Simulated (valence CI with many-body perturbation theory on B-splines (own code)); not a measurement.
**No⁸⁹⁺: electric-dipole lines**

Level of theory: relativistic CI+MBPT: three valence electrons over a frozen Dirac-Fock core [Ne], a basis of 11 s, 11 p, 10 d, 8 f, 5 g, 2 h functions for each j, with the one-electron correlation potential Σ1, the two-electron term Σ2, the three-electron term Σ3, Breit, model QED; selected CI, second order for the rest, scaled by the run's own slope (own B-spline code, finite nucleus).

The last digits are not significant, and no measured levels were compared; by estimate large intervals hold to a few tenths of a per cent, small ones and those within an open d or f shell to about a per cent.

Lines 151 to 200 of 560 in falling wavelength, among levels below 587.94 Ry, chosen from the strongest by gf and those to the six lowest levels. Wavelengths and rates use the calculated energies. Electric multipoles are in the length gauge with retardation, E1 and E2 with the static RPA response of the core. Weak lines are less certain than strong ones. Lines between different terms over intervals too small for the method are left out, as are lines whose strength nearly cancels. The highest levels of a list are the least certain.

Levels are named by their leading jj configuration (3d3/2^4 stands for four electrons in 3d with j = 3/2), which in mixed levels can hold well under half, so a name can repeat and another be missing. Letters in brackets count levels of one name in rising energy.

```tsv
λ vac (nm)	Upper	Lower	A (s⁻¹)	log gf	Branch %
1.760	(3p1/2 3d3/2 3d5/2) J=7/2 [b]	(3p1/2 3p3/2 3d3/2) J=5/2 [b]	1.15e+12	-0.37	2.5
1.758	(3s 3d5/2^2) J=5/2	(3s 3p3/2 3d5/2) J=7/2 [a]	3.62e+11	-1.00	9.2
1.756	(3d3/2 3d5/2^2) J=3/2 [b]	(3p3/2 3d3/2 3d5/2) J=3/2 [c]	6.03e+11	-0.95	1.6
1.755	(3d3/2 3d5/2^2) J=7/2 [b]	(3p3/2 3d3/2 3d5/2) J=7/2 [b]	1.31e+12	-0.32	3.5
1.753	(3p1/2 3p3/2 3d5/2) J=7/2 [b]	(3s 3p3/2 3d3/2) J=5/2 [a]	1.71e+12	-0.20	8.4
1.753	(3p1/2 3d3/2 3d5/2) J=3/2 [b]	(3p1/2 3p3/2 3d3/2) J=1/2 [b]	8.55e+11	-0.80	1.7
1.750	(3p1/2 3d5/2^2) J=1/2	(3p1/2 3p3/2 3d5/2) J=3/2 [b]	1.94e+12	-0.75	48.4
1.748	(3p1/2 3d5/2^2) J=7/2	(3p1/2 3p3/2 3d5/2) J=7/2 [a]	6.48e+11	-0.62	20.6
1.748	(3p3/2 3d3/2 3d5/2) J=3/2 [b]	(3p3/2^2 3d3/2) J=3/2 [a]	9.18e+11	-0.77	1.1
1.748	(3s 3d3/2 3d5/2) J=3/2 [a]	(3s 3p3/2 3d3/2) J=1/2 [a]	9.07e+11	-0.78	2.5
1.744	(3p1/2 3d5/2^2) J=3/2	(3p1/2 3p3/2 3d5/2) J=3/2 [a]	1.56e+12	-0.55	45.0
1.742	(3s 3d5/2^2) J=1/2	(3s 3p3/2 3d5/2) J=1/2	1.14e+12	-0.98	23.2
1.740	(3p1/2 3d5/2^2) J=9/2	(3p1/2 3p3/2 3d5/2) J=9/2	6.39e+11	-0.54	23.6
1.739	(3d3/2 3d5/2^2) J=9/2	(3p3/2 3d3/2 3d5/2) J=9/2 [a]	7.63e+11	-0.46	2.1
1.738	(3p1/2 3d5/2^2) J=5/2	(3p1/2 3p3/2 3d5/2) J=5/2 [a]	1.53e+12	-0.38	47.9
1.735	(3s 3p1/2 3d5/2) J=5/2 [b]	(3s 3p1/2 3p3/2) J=5/2	3.06e+11	-1.08	19.8
1.731	(3s 3d5/2^2) J=5/2	(3s 3p3/2 3d5/2) J=5/2 [a]	2.05e+12	-0.26	51.9
1.728	(3d3/2 3d5/2^2) J=5/2 [b]	(3p3/2 3d3/2 3d5/2) J=5/2 [b]	5.95e+11	-0.80	1.6
1.726	(3s 3d5/2^2) J=3/2	(3s 3p3/2 3d5/2) J=3/2 [a]	1.19e+12	-0.67	24.0
1.725	(3s 3p1/2 3d5/2) J=3/2	(3s 3p1/2 3p3/2) J=5/2	3.99e+10	-2.15	1.3
1.723	(3s 3d3/2 3d5/2) J=9/2	(3s 3p3/2 3d3/2) J=7/2	1.52e+12	-0.17	2.2
1.709	(3s 3d5/2^2) J=9/2	(3s 3p3/2 3d5/2) J=9/2	9.13e+11	-0.40	26.4
1.693	(3s 3p3/2 3d5/2) J=7/2 [b]	(3s 3p3/2^2) J=5/2	8.15e+11	-0.55	1.3
1.691	(3p3/2 3d5/2^2) J=7/2 [b]	(3p3/2^2 3d5/2) J=7/2	1.13e+12	-0.41	2.3
1.678	(3p3/2 3d5/2^2) J=3/2 [b]	(3p3/2^2 3d5/2) J=1/2	6.51e+11	-0.96	1.3
1.667	(3s 3p1/2 3d5/2) J=5/2 [b]	(3s 3p1/2 3p3/2) J=3/2 [a]	5.11e+09	-2.89	0.3
1.658	(3s 3p1/2 3d5/2) J=3/2	(3s 3p1/2 3p3/2) J=3/2 [a]	1.35e+11	-1.65	4.3
1.452	(3s^2 4d3/2) J=3/2	(3s^2 4p1/2) J=1/2	9.72e+12	0.09	2.5
1.448	(3s^2 4p3/2) J=3/2	(3s^2 4s) J=1/2	1.11e+13	0.14	18.6
0.8196	(3s^2 3p3/2) J=3/2	(3s 3p1/2^2) J=1/2	2.38e+10	-3.02	46.2
0.6116	(3p3/2 3d3/2 3d5/2) J=9/2 [a]	(3s 3d3/2 3d5/2) J=7/2 [b]	3.00e+12	-0.77	3.8
0.6114	(3p3/2^2 3d5/2) J=7/2	(3s 3p3/2 3d5/2) J=5/2 [b]	1.37e+13	-0.21	14.8
0.6089	(3p3/2 3d3/2 3d5/2) J=7/2 [a]	(3s 3d3/2 3d5/2) J=7/2 [b]	5.14e+12	-0.64	6.3
0.6067	(3p3/2 3d3/2 3d5/2) J=3/2 [a]	(3s 3d3/2 3d5/2) J=3/2 [b]	9.10e+12	-0.70	10.8
0.6067	(3s 3p1/2 3p3/2) J=3/2 [a]	(3s^2 3p1/2) J=1/2	3.81e+11	-2.07	92.7
0.6066	(3p3/2 3d3/2 3d5/2) J=5/2 [b]	(3s 3d3/2 3d5/2) J=3/2 [b]	6.83e+12	-0.65	8.2
0.6063	(3p3/2^2 3d3/2) J=1/2	(3s 3p3/2 3d3/2) J=1/2 [b]	2.46e+13	-0.57	18.7
0.6062	(3s 3p3/2 3d3/2) J=5/2 [b]	(3s^2 3d3/2) J=3/2	3.74e+12	-0.91	4.9
0.6061	(3p3/2 3d5/2^2) J=5/2 [a]	(3s 3d5/2^2) J=3/2	1.50e+13	-0.30	31.4
0.6048	(3p3/2^2 3d5/2) J=1/2	(3s 3p3/2 3d5/2) J=3/2 [b]	2.34e+13	-0.59	24.3
0.6043	(3s 3p3/2 3d5/2) J=5/2 [a]	(3s^2 3d5/2) J=5/2	8.05e+12	-0.58	79.4
0.6042	(3p1/2 3p3/2 3d5/2) J=7/2 [a]	(3s 3p1/2 3d5/2) J=5/2 [b]	2.47e+12	-0.97	7.2
0.6035	(3p3/2 3d5/2^2) J=5/2 [a]	(3s 3d5/2^2) J=7/2	1.32e+13	-0.37	27.4
0.6033	(3p3/2 3d3/2 3d5/2) J=5/2 [a]	(3s 3d3/2 3d5/2) J=5/2 [b]	1.39e+13	-0.34	16.7
0.6030	(3p3/2 3d3/2 3d5/2) J=5/2 [b]	(3s 3d3/2 3d5/2) J=5/2 [b]	8.51e+12	-0.56	10.3
0.6027	(3p3/2 3d5/2^2) J=7/2 [a]	(3s 3d5/2^2) J=7/2	8.78e+12	-0.42	18.8
0.6026	(3p3/2 3d3/2 3d5/2) J=9/2 [a]	(3s 3d3/2 3d5/2) J=7/2 [a]	1.95e+13	0.03	24.6
0.6024	(3p3/2^2 3d3/2) J=7/2	(3s 3p3/2 3d3/2) J=5/2 [c]	7.92e+13	0.54	63.4
0.6024	(3p3/2^2 3d5/2) J=7/2	(3s 3p3/2 3d5/2) J=7/2 [b]	1.20e+13	-0.28	12.9
0.6022	(3p3/2^2 3d5/2) J=9/2	(3s 3p3/2 3d5/2) J=7/2 [b]	4.82e+13	0.42	52.9
```

Run time: the run behind this took 52 s of wall time on one thread of Intel Xeon Platinum 8559C (Emerald Rapids). The host was shared with other jobs, which can slow a run.
